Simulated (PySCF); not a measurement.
`C[Si](C)(C)O[SiH2]O`, C3H12O2Si2

Geometry:
| atom | x (Å) | y (Å) | z (Å) |
| --- | --- | --- | --- |
| C1 | -1.543 | -0.534 | -1.262 |
| Si2 | -0.534 | 0.479 | -0.007 |
| C3 | -1.430 | 0.623 | 1.667 |
| C4 | -0.114 | 2.188 | -0.731 |
| O5 | 0.856 | -0.315 | 0.320 |
| Si6 | 2.266 | -0.961 | -0.163 |
| O7 | 2.983 | -1.598 | 1.144 |
| H8 | -1.777 | -1.522 | -0.876 |
| H9 | -2.481 | -0.047 | -1.508 |
| H10 | -0.989 | -0.670 | -2.187 |
| H11 | -0.835 | 1.175 | 2.389 |
| H12 | -2.378 | 1.140 | 1.559 |
| H13 | -1.636 | -0.356 | 2.092 |
| H14 | 0.481 | 2.776 | -0.038 |
| H15 | 0.458 | 2.092 | -1.650 |
| H16 | -1.010 | 2.756 | -0.959 |
| H17 | 3.113 | 0.104 | -0.688 |
| H18 | 1.990 | -2.036 | -1.109 |
| H19 | 2.568 | -1.527 | 2.000 |

Computed with GIAO CAM-B3LYP/pcSseg-1 magnetisability, rotational g tensor and spin-rotation constants, non-relativistic, gas phase (PySCF). Geometry: GFN2-xTB.

Task: Give the nuclear spin-rotation constants along the inertial axes (H = +C I·J) beside the isotropic shieldings.

Result: Rotational constants 2.6431, 0.9359, 0.9021 GHz. A star marks the isotopologue with that one atom substituted, in its own axes.
```
atom  isotope  Caa (kHz)  Cbb (kHz)  Ccc (kHz)  mean (kHz)  σ (ppm)
  H8       1H     -0.290     -0.089     -0.013      -0.131     31.5
  H9       1H      0.027     -0.114     -0.104      -0.064     31.9
 H10       1H     -0.266     -0.005     -0.104      -0.125     31.6
 H11       1H     -0.288     -0.067     -0.035      -0.130     31.5
 H12       1H      0.029     -0.103     -0.116      -0.063     32.0
 H13       1H     -0.287     -0.066     -0.036      -0.130     31.5
 H14       1H     -0.290     -0.090     -0.013      -0.131     31.5
 H15       1H     -0.267     -0.005     -0.104      -0.125     31.6
 H16       1H      0.028     -0.114     -0.104      -0.064     31.9
 H17       1H     -0.226     -0.046      0.009      -0.087     26.8
 H18       1H     -0.226     -0.046      0.009      -0.087     26.9
 H19       1H     -0.315      0.014     -0.123      -0.141     30.1
  C1     13C*      0.314      0.115      0.108       0.179    183.1
 Si2    29Si*     -1.693     -0.617     -0.597      -0.969    333.0
  O5     17O*     -0.394     -0.071     -0.119      -0.195    252.9
 Si6    29Si*     -1.548     -0.567     -0.527      -0.881    382.3
  O7     17O*     -0.120     -0.071     -0.102      -0.098    301.0
```
For the geometry as given, no vibrational averaging.

Task: How do the rotational constants and the g tensor change when H8, H9, H10, H11, H12, H13, H14, H15, H16, H17, H18, H19 are replaced by deuterium?

Result: Constants 2.0331, 0.8165, 0.7865 GHz; g -0.0123, -0.0088, -0.0067, against -0.0160, -0.0100, -0.0076 before.

The PySCF run behind this (19 atoms in its input) took 48 s of wall time on one thread of Arm Neoverse V2, with a peak memory of 1 GiB. The host was shared with other jobs.
